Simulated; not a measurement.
C₃H₈ClPPt⁺, that is Pt(allyl)Cl(PH3) with one electron fewer. Total charge 1; doublet. Geometry B3LYP-D4/def2-SVP, that of the neutral singlet; atoms count from 1.

```xyz
14

Pt   -0.484    0.198   -0.140
C     0.777    1.873   -0.768
C     1.516    0.664   -0.770
C     1.580   -0.108    0.427
H     0.773    2.518    0.117
H     0.551    2.365   -1.716
H     1.799    0.206   -1.725
H     1.688    0.395    1.395
H     2.018   -1.109    0.376
Cl   -2.639    1.043   -0.711
P    -1.620   -1.627    0.702
H    -2.472   -2.307   -0.201
H    -2.542   -1.372    1.746
H    -0.945   -2.741    1.269
```

In the def2 sets Pt takes a core potential; there is no spin–orbit coupling.

Question: Estimate the Mulliken populations from the PBE0/def2-TZVP orbitals of the program.

Answer: 
```
atom  charge (e)  spin (α − β)  d electrons
 Pt1        0.49          0.37         8.47
  C2       -0.29          0.14            –
  C3       -0.13         -0.04            –
  C4       -0.40         -0.01            –
  H5        0.23          0.00            –
  H6        0.21          0.00            –
  H7        0.21          0.00            –
  H8        0.23          0.01            –
  H9        0.20          0.00            –
Cl10       -0.12          0.50            –
 P11       -0.11          0.04            –
 H12        0.17          0.00            –
 H13        0.16          0.00            –
 H14        0.15          0.00            –
```
Mulliken values depend strongly on the basis.

Question: Where does the spin sit?

Answer: Summed by element: Pt 0.37, C 0.10, H 0.00, Cl 0.50, P 0.04, of 1 unpaired in all. Largest on single atoms: Cl10 0.50, Pt1 0.37, C2 0.14.

Question: And the Mayer bond orders between heavy atoms (over 0.3)?

Answer: Pt1–C2 0.50 (2.19 Å); Pt1–C3 0.43 (2.15 Å); Pt1–C4 0.66 (2.16 Å); Pt1–Cl10 0.88 (2.38 Å); Pt1–P11 0.83 (2.31 Å); C2–C3 1.25 (1.42 Å); C3–C4 1.20 (1.43 Å).
